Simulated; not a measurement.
The numbers below are computed, except where a source is named.
Lr+, configuration [Rn] 5f14 7s2 (the NIST ground configuration). Level of theory: scalar-relativistic Kohn-Sham, LDA (Slater exchange, Perdew-Zunger correlation), spin-unpolarised, spherical densities, finite nucleus; Fermi nuclear charge, rms radius 5.95 fm (estimated from 0.836 A^(1/3) + 0.57 fm) (a radial shooting solver on a logarithmic mesh with Libxc functionals).

Normalised radial functions P(r) = r R(r), r in bohr:

r	6p
0.0004884	0.0012
0.0006673	0.0019
0.000919	0.0031
0.001255	0.0050
0.001729	0.0082
0.002362	0.0133
0.003253	0.0214
0.004444	0.0338
0.006071	0.0522
0.00836	0.0791
0.01142	0.1132
0.01573	0.1520
0.02149	0.1806
0.02959	0.1747
0.04043	0.1035
0.05523	-0.0422
0.07606	-0.2071
0.1039	-0.2352
0.1431	-0.0107
0.1955	0.2944
0.2692	0.2653
0.3678	-0.1980
0.5024	-0.5036
0.6919	-0.0946
0.9453	0.6304
1.302	0.9639
1.778	0.7559
2.449	0.3637
3.346	0.1099
4.571	0.0184
6.295	0.0013
8.6	0.0000

6p: eigenvalue -38.096 eV, 4 radial nodes at r = 0.0510, 0.145, 0.327, 0.721 bohr, <r> = 1.50 bohr, 90 % of the charge inside 2.18 bohr.

Time and hardware: the run behind this took 0.13 s (wall time) on one thread (processor not recorded).
